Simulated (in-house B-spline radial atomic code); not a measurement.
The outermost shell (largest non-relativistic mean radius) with and without relativity; Dirac values are averaged over j. Computed with a B-spline radial code for spherical atoms: non-relativistic Hartree-Fock and Dirac-Hartree-Fock, averages of the configuration (point nuclei without relativity, finite nuclei with it).

For ions that NIST doesn't list, the configuration is carried over from the isoelectronic series.

```json
{"ion": "Be+", "configuration": "[He] 2s1", "outermost shell": "2s", "radius non-relativistic (bohr)": "2.28", "radius Dirac (bohr)": "2.2796", "radius change (%)": "-0.019481", "level non-relativistic (eV)": "-18.127", "level Dirac (eV)": "-18.13", "spin-orbit splitting (eV)": "-"}
{"ion": "Ti+", "configuration": "[Ar] 3d2 4s1", "outermost shell": "4s", "radius non-relativistic (bohr)": "3.3466", "radius Dirac (bohr)": "3.3257", "radius change (%)": "-0.624", "level non-relativistic (eV)": "-12.699", "level Dirac (eV)": "-12.785", "spin-orbit splitting (eV)": "-"}
{"ion": "Co+", "configuration": "[Ar] 3d8", "outermost shell": "3d", "radius non-relativistic (bohr)": "1.096", "radius Dirac (bohr)": "1.1019", "radius change (%)": "0.53996", "level non-relativistic (eV)": "-19.794", "level Dirac (eV)": "-19.63", "spin-orbit splitting (eV)": "0.21495"}
{"ion": "Rh+", "configuration": "[Kr] 4d8", "outermost shell": "4d", "radius non-relativistic (bohr)": "1.5075", "radius Dirac (bohr)": "1.5228", "radius change (%)": "1.013", "level non-relativistic (eV)": "-19.570", "level Dirac (eV)": "-19.215", "spin-orbit splitting (eV)": "0.44504"}
{"ion": "Pr+", "configuration": "[Xe] 4f3 6s1", "outermost shell": "6s", "radius non-relativistic (bohr)": "4.5007", "radius Dirac (bohr)": "4.3134", "radius change (%)": "-4.1616", "level non-relativistic (eV)": "-9.466", "level Dirac (eV)": "-9.8834", "spin-orbit splitting (eV)": "-"}
{"ion": "Pm+", "configuration": "[Xe] 4f5 6s1", "outermost shell": "6s", "radius non-relativistic (bohr)": "4.3973", "radius Dirac (bohr)": "4.1949", "radius change (%)": "-4.603", "level non-relativistic (eV)": "-9.685", "level Dirac (eV)": "-10.159", "spin-orbit splitting (eV)": "-"}
{"ion": "Ho+", "configuration": "[Xe] 4f11 6s1", "outermost shell": "6s", "radius non-relativistic (bohr)": "4.1422", "radius Dirac (bohr)": "3.8941", "radius change (%)": "-5.9911", "level non-relativistic (eV)": "-10.269", "level Dirac (eV)": "-10.934", "spin-orbit splitting (eV)": "-"}
{"ion": "W+", "configuration": "[Xe] 4f14 5d4 6s1", "outermost shell": "6s", "radius non-relativistic (bohr)": "3.434", "radius Dirac (bohr)": "3.1101", "radius change (%)": "-9.4314", "level non-relativistic (eV)": "-12.678", "level Dirac (eV)": "-14.31", "spin-orbit splitting (eV)": "-"}
{"ion": "Re+", "configuration": "[Xe] 4f14 5d5 6s1", "outermost shell": "6s", "radius non-relativistic (bohr)": "3.3402", "radius Dirac (bohr)": "3.0057", "radius change (%)": "-10.015", "level non-relativistic (eV)": "-13.056", "level Dirac (eV)": "-14.88", "spin-orbit splitting (eV)": "-"}
{"ion": "Th+", "configuration": "[Rn] 6d1 7s2", "outermost shell": "7s", "radius non-relativistic (bohr)": "4.3245", "radius Dirac (bohr)": "3.8783", "radius change (%)": "-10.317", "level non-relativistic (eV)": "-10.187", "level Dirac (eV)": "-11.531", "spin-orbit splitting (eV)": "-"}
{"ion": "Cn+", "configuration": "[Rn] 5f14 6d10 7s1", "outermost shell": "7s", "radius non-relativistic (bohr)": "3.2944", "radius Dirac (bohr)": "2.3741", "radius change (%)": "-27.937", "level non-relativistic (eV)": "-13.290", "level Dirac (eV)": "-21.268", "spin-orbit splitting (eV)": "-"}
{"ion": "Ts+", "configuration": "[Rn] 5f14 6d10 7s2 7p4", "outermost shell": "7p", "radius non-relativistic (bohr)": "2.8333", "radius Dirac (bohr)": "2.6422", "radius change (%)": "-6.7472", "level non-relativistic (eV)": "-16.729", "level Dirac (eV)": "-18.282", "spin-orbit splitting (eV)": "10.233"}
```

Cost: 24 timed runs behind this took 0.02 to 2.5 s of wall time each (median 0.3 s), on one thread (processor not recorded).
